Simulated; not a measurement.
The numbers below are computed, except where a source is named.
Question: All-electron atom: neutral oganesson in [Rn] 5f14 6d10 7s2 7p6 (a chosen configuration; the ground configuration is not known). Code: a radial shooting solver on a logarithmic mesh with Libxc functionals. Model: scalar-relativistic Kohn-Sham, r2SCAN, spin-polarised, spherical densities, finite nucleus; meta-GGA in the generalised Kohn-Sham scheme; Fermi nuclear charge, rms radius 6.14 fm (estimated from 0.836 A^(1/3) + 0.57 fm). Some entries of the table are withheld. Estimate them.

| orbital | occ. | eigenvalue (Ry) | <1/r> (bohr^-1) |
|---|---|---|---|
| 1s | 2 | -16383.52 | (1) |
| 2s | 2 | (2) | (3) |
| 2p | 6 | -2469.665 | 33.79 |
| 3s | 2 | -935.0661 | 17.91 |
| 3p | 6 | -679.3200 | 13.27 |
| 3d | 10 | -541.2078 | 11.78 |
| 4s | 2 | -276.2541 | 7.764 |
| 4p | 6 | -193.6286 | 6.079 |
| 4d | 10 | -141.0297 | 5.395 |
| 4f | 14 | -94.52151 | 5.007 |
| 5s | 2 | -76.55222 | 3.679 |
| 5p | 6 | -48.86316 | 2.932 |
| 5d | 10 | -29.23871 | 2.518 |
| 6s | 2 | -16.49428 | 1.738 |
| 5f | 14 | -11.54487 | 2.113 |
| 6p | 6 | -8.39775 | 1.328 |
| 6d | 10 | -2.72166 | 0.9998 |
| 7s | 2 | -2.10087 | 0.7262 |
| 7p | 6 | (4) | 0.4715 |

Answer: 
(1) 1s <1/r> (bohr^-1): 217.3
(2) 2s eigenvalue (Ry): -3434.113
(3) 2s <1/r> (bohr^-1): 51.23
(4) 7p eigenvalue (Ry): -0.54400

The run behind this took 0.35 s on one thread (processor not recorded).
